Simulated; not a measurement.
The numbers below are computed, except where a source is named.
Correlation energies from several functionals, in hartree. Species: Yb+ [Xe] 4f14 6s1; Lr16+ [Hg] 5f7. Level of theory: non-relativistic Kohn-Sham, exchange-only PBE, spin-polarised, spherical densities, point nucleus (a radial shooting solver on a logarithmic mesh with Libxc functionals). Every spin shell is full or empty, so the densities are truly spherical. Functionals are evaluated on that one density, not self-consistently.

functional	Yb+	Lr16+
PW92	-7.0688	-9.9919
Wigner	-3.7059	-4.7021
Chachiyo	-6.9878	-9.8949
PBEsol	-4.6053	-6.5218
LYP	-3.7073	-4.9810
P86	-4.6191	-6.5838
PW91	-4.4091	-6.2986
OP (B88)	-3.6252	-4.9191
TPSS	-4.1001	-5.8489
r2SCAN	-4.1849	-5.8698
B95	-5.0897	-7.4961

Of two timed runs behind this, the shorter took 0.41 s of wall time and the longer 0.42 s, on one thread (processor not recorded).
